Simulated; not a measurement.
## C2H4AlB: structure from calculated spectroscopic constants

These gas-phase data were calculated for one isomer of C2H4AlB at PBE0-D3(BJ)/def2-SVP (harmonic, unscaled wavenumbers; equilibrium rotational constants with average atomic masses):

| Item | Value |
| --- | --- |
| rotational constants | 22.69, 3.39, 3.089 GHz |
| all wavenumbers above 1500 cm⁻¹ | 3227, 2742, 1951, 1944, 1614 |

Candidates:

(1) `[BH]1C=[CH][AlH]1`, a singlet
(2) `[AlH2][C]1=CB1`, a singlet
(3) `[AlH2][B]1C=C1`, a singlet

**Question.** Assign the data to one candidate and say why.

**Answer.** Candidate (2). The band at 2742 cm⁻¹ lies where the B–H stretch is expected; (3) has no mode between 2350 and 2900 cm⁻¹. 2 modes lie between 1700 and 2050 cm⁻¹, one for each Al–H bond, while (1) has 1.

The same quantities for all candidates:

|  | rotational constants (GHz) | wavenumbers above 1500 cm⁻¹ | E above the lowest, PBE0-D3(BJ)/def2-SVP (kcal/mol) |
| --- | --- | --- | --- |
| (1) | 11.72, 6.656, 4.413 | 3159, 3111, 2651, 1927 | 4.5 |
| (2) | 22.69, 3.39, 3.089 | 3227, 2742, 1951, 1944, 1614 | 0.0 |
| (3) | 26.34, 2.827, 2.654 | 3258, 3231, 1910, 1910, 1625 | 6.2 |

Each candidate is one conformer. Programs: an electronic-structure code.

Time and hardware: 6 timed runs behind this (inputs of 8 atoms) needed 84 s to 3.7 min of wall time each (median 2.4 min), on 2 threads of AMD EPYC (Zen 3). Launch command: `dft run input.yaml --threads 2 --pin off --max-ram 4350MiB --events-out events.jsonl --progress --plain --runs-dir runs`. The hosts were shared, so the times are rough. The program was a development build.
